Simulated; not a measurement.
Geometry optimisation of cis-[Co(NCS)2(en)2]+ (C6H16CoN6S2⁺).

```yaml
crystal:
  periodic: [false, false, false]
  atoms:
    - {symbol: Co, position_ang: [0.224460, 0.027470, 0.232070]}
    - {symbol: N, position_ang: [0.156070, -0.056930, 2.069350]}
    - {symbol: C, position_ang: [0.841210, 0.041730, 3.038720]}
    - {symbol: S, position_ang: [1.558370, 0.144820, 4.425650]}
    - {symbol: N, position_ang: [2.051870, 0.218790, 0.142510]}
    - {symbol: C, position_ang: [3.047120, 0.040290, 0.772440]}
    - {symbol: S, position_ang: [4.462820, -0.146750, 1.413290]}
    - {symbol: N, position_ang: [-1.869840, 0.048290, 0.286680]}
    - {symbol: C, position_ang: [-2.264520, 1.400750, 0.721220]}
    - {symbol: C, position_ang: [-1.350980, 2.401940, 0.022890]}
    - {symbol: N, position_ang: [0.030820, 1.994970, 0.317110]}
    - {symbol: H, position_ang: [-2.341680, -0.170130, -0.589560]}
    - {symbol: H, position_ang: [-2.210660, -0.619060, 0.975580]}
    - {symbol: H, position_ang: [-3.315300, 1.613380, 0.504090]}
    - {symbol: H, position_ang: [-2.106200, 1.468370, 1.799260]}
    - {symbol: H, position_ang: [-1.511330, 2.369570, -1.058260]}
    - {symbol: H, position_ang: [-1.558400, 3.417830, 0.372160]}
    - {symbol: H, position_ang: [0.246920, 2.245720, 1.285690]}
    - {symbol: H, position_ang: [0.694780, 2.516700, -0.256560]}
    - {symbol: N, position_ang: [0.416620, -1.940730, 0.143770]}
    - {symbol: C, position_ang: [0.148600, -2.435190, -1.215470]}
    - {symbol: C, position_ang: [0.782520, -1.441730, -2.182900]}
    - {symbol: N, position_ang: [0.262840, -0.100810, -1.858730]}
    - {symbol: H, position_ang: [1.395550, -2.132300, 0.373500]}
    - {symbol: H, position_ang: [-0.132110, -2.458110, 0.832040]}
    - {symbol: H, position_ang: [0.560310, -3.436770, -1.371350]}
    - {symbol: H, position_ang: [-0.932480, -2.478330, -1.373740]}
    - {symbol: H, position_ang: [1.862850, -1.432460, -2.025550]}
    - {symbol: H, position_ang: [0.578950, -1.723370, -3.220130]}
    - {symbol: H, position_ang: [-0.630840, 0.031230, -2.330080]}
    - {symbol: H, position_ang: [0.901660, 0.590810, -2.245700]}
basis:
  gaussian: {orbitals: def2-SVP}
total_charge: 1
hamiltonian: {xc: pbe, dispersion: d4}
scf: {lower_state_search: "off"}
output: {orbitals: {seedname: orbitals}}
relax: {f_tol: 0.03, max_steps: 70}
```

```sh
$ dft run in.yaml --threads 2 --pin off --events-out ev --progress --plain --max-ram 31744MiB --backend cuda --devices 0, --max-vram 18GiB
```

Output, abridged:

```
Functional definition: PBE
mean field -74661.31726407 eV, -2743.7528021961 hartree, gradient 2.0e-6 eV, S^2 0.000000; 0 other end points of the search recorded, 0 dependent functions left out
relax step   1: F+E_penalty+E_count = -74662.49870522 eV  Δ(F+E_penalty+E_count) = +0.000e0 eV  max|allowed force component| = 1.865e0 eV/Å  Δτ_max = 0.0000 Å  (58 SCF iters, accepted)
mean field -74661.55093681 eV, -2743.7613895109 hartree, gradient 2.1e-6 eV, S^2 0.000000; 0 other end points of the search recorded, 0 dependent functions left out
relax step   2: F+E_penalty+E_count = -74662.73181756 eV  Δ(F+E_penalty+E_count) = -2.331e-1 eV  max|allowed force component| = 4.118e-1 eV/Å  Δτ_max = 0.0659 Å  (26 SCF iters, accepted)
mean field -74661.59182809 eV, -2743.7628922377 hartree, gradient 2.0e-6 eV, S^2 0.000000; 0 other end points of the search recorded, 0 dependent functions left out
relax step   3: F+E_penalty+E_count = -74662.77654626 eV  Δ(F+E_penalty+E_count) = -4.473e-2 eV  max|allowed force component| = 3.744e-1 eV/Å  Δτ_max = 0.1154 Å  (25 SCF iters, accepted)
mean field -74661.60122172 eV, -2743.7632374473 hartree, gradient 1.4e-6 eV, S^2 0.000000; 0 other end points of the search recorded, 0 dependent functions left out
relax step   4: F+E_penalty+E_count = -74662.78749811 eV  Δ(F+E_penalty+E_count) = -1.095e-2 eV  max|allowed force component| = 1.640e-1 eV/Å  Δτ_max = 0.0628 Å  (25 SCF iters, accepted)
mean field -74661.60307930 eV, -2743.7633057119 hartree, gradient 9.6e-7 eV, S^2 0.000000; 0 other end points of the search recorded, 0 dependent functions left out
relax step   5: F+E_penalty+E_count = -74662.78808123 eV  Δ(F+E_penalty+E_count) = -5.831e-4 eV  max|allowed force component| = 1.769e-1 eV/Å  Δτ_max = 0.0984 Å  (29 SCF iters, accepted)
mean field -74661.60030985 eV, -2743.7632039367 hartree, gradient 2.4e-6 eV, S^2 0.000000; 0 other end points of the search recorded, 0 dependent functions left out
relax step   6: F+E_penalty+E_count = -74662.79294930 eV  Δ(F+E_penalty+E_count) = -4.868e-3 eV  max|allowed force component| = 1.127e-1 eV/Å  Δτ_max = 0.0850 Å  (25 SCF iters, accepted)
mean field -74661.60594606 eV, -2743.7634110636 hartree, gradient 1.4e-6 eV, S^2 0.000000; 0 other end points of the search recorded, 0 dependent functions left out
relax step   7: F+E_penalty+E_count = -74662.79464638 eV  Δ(F+E_penalty+E_count) = -1.697e-3 eV  max|allowed force component| = 5.362e-2 eV/Å  Δτ_max = 0.0461 Å  (26 SCF iters, accepted)
mean field -74661.60671416 eV, -2743.7634392907 hartree, gradient 1.5e-6 eV, S^2 0.000000; 0 other end points of the search recorded, 0 dependent functions left out
relax step   8: F+E_penalty+E_count = -74662.79581961 eV  Δ(F+E_penalty+E_count) = -1.173e-3 eV  max|allowed force component| = 3.673e-2 eV/Å  Δτ_max = 0.0492 Å  (25 SCF iters, accepted)
mean field -74661.60790234 eV, -2743.7634829555 hartree, gradient 2.3e-6 eV, S^2 0.000000; 0 other end points of the search recorded, 0 dependent functions left out
relax step   9: F+E_penalty+E_count = -74662.79704520 eV  Δ(F+E_penalty+E_count) = -1.226e-3 eV  max|allowed force component| = 2.663e-1 eV/Å  Δτ_max = 0.1886 Å  (33 SCF iters, accepted)
mean field -74661.60945723 eV, -2743.7635400967 hartree, gradient 1.4e-6 eV, S^2 0.000000; 0 other end points of the search recorded, 0 dependent functions left out
relax step  10: F+E_penalty+E_count = -74662.79945993 eV  Δ(F+E_penalty+E_count) = -2.415e-3 eV  max|allowed force component| = 1.275e-1 eV/Å  Δτ_max = 0.0364 Å  (26 SCF iters, accepted)
mean field -74661.60923003 eV, -2743.7635317471 hartree, gradient 1.8e-6 eV, S^2 0.000000; 0 other end points of the search recorded, 0 dependent functions left out
relax step  11: F+E_penalty+E_count = -74662.80070469 eV  Δ(F+E_penalty+E_count) = -1.245e-3 eV  max|allowed force component| = 1.275e-1 eV/Å  Δτ_max = 0.0881 Å  (25 SCF iters, accepted)
mean field -74661.61237840 eV, -2743.7636474478 hartree, gradient 2.4e-6 eV, S^2 0.000000; 0 other end points of the search recorded, 0 dependent functions left out
relax step  12: F+E_penalty+E_count = -74662.80185305 eV  Δ(F+E_penalty+E_count) = -1.148e-3 eV  max|allowed force component| = 2.328e-1 eV/Å  Δτ_max = 0.1843 Å  (32 SCF iters, accepted)
mean field -74661.61437203 eV, -2743.7637207122 hartree, gradient 1.4e-6 eV, S^2 0.000000; 0 other end points of the search recorded, 0 dependent functions left out
relax step  13: F+E_penalty+E_count = -74662.80378864 eV  Δ(F+E_penalty+E_count) = -1.936e-3 eV  max|allowed force component| = 6.125e-2 eV/Å  Δτ_max = 0.0138 Å  (27 SCF iters, accepted)
mean field -74661.61510825 eV, -2743.7637477678 hartree, gradient 1.4e-6 eV, S^2 0.000000; 0 other end points of the search recorded, 0 dependent functions left out
relax step  14: F+E_penalty+E_count = -74662.80447095 eV  Δ(F+E_penalty+E_count) = -6.823e-4 eV  max|allowed force component| = 5.001e-2 eV/Å  Δτ_max = 0.0627 Å  (25 SCF iters, accepted)
mean field -74661.61612054 eV, -2743.7637849689 hartree, gradient 2.0e-6 eV, S^2 0.000000; 0 other end points of the search recorded, 0 dependent functions left out
relax step  15: F+E_penalty+E_count = -74662.80514831 eV  Δ(F+E_penalty+E_count) = -6.774e-4 eV  max|allowed force component| = 1.045e-1 eV/Å  Δτ_max = 0.1145 Å  (24 SCF iters, accepted)
mean field -74661.61544587 eV, -2743.7637601751 hartree, gradient 1.4e-6 eV, S^2 0.000000; 0 other end points of the search recorded, 0 dependent functions left out
relax step  16: F+E_penalty+E_count = -74662.80550410 eV  Δ(F+E_penalty+E_count) = -3.558e-4 eV  max|allowed force component| = 6.182e-2 eV/Å  Δτ_max = 0.0408 Å  (26 SCF iters, accepted)
mean field -74661.61551492 eV, -2743.7637627126 hartree, gradient 1.4e-6 eV, S^2 0.000000; 0 other end points of the search recorded, 0 dependent functions left out
relax step  17: F+E_penalty+E_count = -74662.80587458 eV  Δ(F+E_penalty+E_count) = -3.705e-4 eV  max|allowed force component| = 2.203e-2 eV/Å  Δτ_max = 0.0584 Å  (26 SCF iters, accepted)
mean field -74661.61533229 eV, -2743.7637560012 hartree, gradient 1.4e-6 eV, S^2 0.000000; 0 other end points of the search recorded, 0 dependent functions left out
relax step  18: F+E_penalty+E_count = -74662.80597556 eV  Δ(F+E_penalty+E_count) = -1.010e-4 eV  max|allowed force component| = 1.143e-2 eV/Å  Δτ_max = 0.0425 Å  (26 SCF iters, accepted)
mean field -74661.61521634 eV, -2743.7637517399 hartree, gradient 1.5e-6 eV, S^2 0.000000; 0 other end points of the search recorded, 0 dependent functions left out
relax step  19: F+E_penalty+E_count = -74662.80600952 eV  Δ(F+E_penalty+E_count) = -3.396e-5 eV  max|allowed force component| = 1.328e-2 eV/Å  Δτ_max = 0.0307 Å  (26 SCF iters, accepted)
Total energy: -74662.80607452 eV, -2743.8075149709 hartree
Atom 0 at     0.186830     0.014476     0.179887 Å, force    -0.000200     0.000638     0.000980 eV/Å
Atom 1 at     0.116217     0.005410     2.073819 Å, force    -0.003545    -0.002317     0.002565 eV/Å
Atom 2 at     0.854619    -0.355843     2.974821 Å, force     0.011356     0.001859     0.003288 eV/Å
Atom 3 at     1.741867    -0.805944     4.216471 Å, force    -0.006831     0.001159    -0.005477 eV/Å
Atom 4 at     2.077026     0.112486     0.071065 Å, force     0.010769     0.006727     0.013277 eV/Å
Atom 5 at     2.973612     0.489946     0.807700 Å, force    -0.012930    -0.008196    -0.008266 eV/Å
Atom 6 at     4.210710     0.963241     1.688356 Å, force    -0.001457     0.000885    -0.003278 eV/Å
Atom 7 at    -1.851479     0.079553     0.266064 Å, force     0.001781     0.002824    -0.005485 eV/Å
Atom 8 at    -2.212812     1.461151     0.695083 Å, force    -0.002838     0.001596     0.004019 eV/Å
Atom 9 at    -1.281949     2.437447    -0.008753 Å, force     0.001085    -0.005253    -0.002656 eV/Å
Atom 10 at     0.101696     1.979121     0.247512 Å, force     0.000355     0.001477     0.000128 eV/Å
Atom 11 at    -2.365278    -0.171900    -0.592493 Å, force     0.000470     0.000250     0.000869 eV/Å
Atom 12 at    -2.154456    -0.582663     0.995586 Å, force     0.001427     0.001292     0.000753 eV/Å
Atom 13 at    -3.278537     1.697280     0.497837 Å, force     0.000355    -0.000220    -0.000146 eV/Å
Atom 14 at    -2.044242     1.510516     1.788871 Å, force    -0.000827    -0.000570     0.000352 eV/Å
Atom 15 at    -1.456375     2.434111    -1.105735 Å, force     0.000573     0.000744    -0.000047 eV/Å
Atom 16 at    -1.452060     3.476543     0.344148 Å, force    -0.000557    -0.001368     0.000670 eV/Å
Atom 17 at     0.375885     2.164164     1.227612 Å, force     0.000036     0.000170    -0.000459 eV/Å
Atom 18 at     0.798853     2.451945    -0.346004 Å, force     0.000469     0.000101     0.000509 eV/Å
Atom 19 at     0.346218    -1.946059     0.186811 Å, force     0.001884    -0.000846    -0.004194 eV/Å
Atom 20 at     0.088176    -2.480730    -1.169095 Å, force    -0.004880     0.002733     0.000530 eV/Å
Atom 21 at     0.729488    -1.518543    -2.157916 Å, force     0.005777    -0.000150    -0.000668 eV/Å
Atom 22 at     0.242326    -0.142622    -1.852996 Å, force    -0.002950    -0.003037     0.001360 eV/Å
Atom 23 at     1.337860    -2.075533     0.451106 Å, force    -0.000387     0.000325     0.000221 eV/Å
Atom 24 at    -0.213413    -2.412491     0.915647 Å, force    -0.000405     0.000273     0.000201 eV/Å
Atom 25 at     0.485979    -3.509584    -1.297014 Å, force     0.000351     0.001249    -0.001409 eV/Å
Atom 26 at    -1.010576    -2.535359    -1.322256 Å, force    -0.000425    -0.000967     0.000998 eV/Å
Atom 27 at     1.827107    -1.509359    -2.008288 Å, force     0.000530     0.000922    -0.001307 eV/Å
Atom 28 at     0.525415    -1.813637    -3.207533 Å, force    -0.000451    -0.000842     0.000917 eV/Å
Atom 29 at    -0.634757     0.045472    -2.362531 Å, force     0.000865    -0.000043     0.000768 eV/Å
Atom 30 at     0.936051     0.537395    -2.197792 Å, force     0.000603    -0.001413     0.000988 eV/Å
Dipole moment:    -1.988527    -0.072997    -1.965402 e Å
Checks for a lower state left out: stability, starts, cluster_reference, orbital_swaps, neighbouring_geometries, increment
```

Run time 50 s (2 threads of AMD EPYC 7R13 on a shared host and a share (18 GiB) of an NVIDIA H100 80GB HBM3), peak host memory 1 GiB.

The restricted singlet is unstable towards broken spin symmetry in Hartree–Fock (as tested in another run); at PBE-D4/def2-SVP this wasn't settled.
